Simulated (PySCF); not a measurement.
Positional isomers: propene cyano+silyl. Gas-phase values, no solvent. One relaxed conformer stands for each flexible species; it need not be the lowest. Strings in code marks are SMILES.

The four lowest singlet excitations (Tamm–Dancoff). These are PBE-D3(BJ)/def2-TZVP // B3LYP-D3(BJ)/def2-TZVP (PySCF 2.14.0) values and carry that method's errors. Excitations are Tamm–Dancoff values on a coarser integration grid. The basis has no diffuse functions, so Rydberg states are missing or too high.

| state | energy (eV) | wavelength (nm) | oscillator strength |
|---|---|---|---|
| S1 | 5.98 | 207 | 0.094 |
| S2 | 6.15 | 202 | 0.014 |
| S3 | 6.42 | 193 | 0.012 |
| S4 | 6.57 | 189 | 0.006 |

Q: Identify which member gives these states.
(A) `C=C[C@@H]([SiH3])C#N`
(B) `C/C=C(\[SiH3])C#N`
(C) `N#C/C=C/C[SiH3]`
(D) `C/C([SiH3])=C/C#N`

A: A, `C=C[C@@H]([SiH3])C#N`
